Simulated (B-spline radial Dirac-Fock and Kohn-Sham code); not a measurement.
The computed values come from a radial B-spline solver: relaxed Dirac-Fock hole states (ΔSCF) with Breit and QED corrections and a finite nucleus. Free atoms and ions in their tabulated ground configurations, energies from the vacuum level.

Q: Order these levels by binding energy, lowest first.
A. Pt⁶⁺ 4d3/2
B. Eu⁴⁺ 4p1/2
C. Rf³⁺ 4f7/2
D. Sg⁵⁺ 5p3/2
E. Tl³⁺ 4p3/2
F. Re⁴⁺ 4d5/2

A: F (321.0 eV), B (359.8 eV), D (425.8 eV), A (434.3 eV), E (653.4 eV), C (728.2 eV).
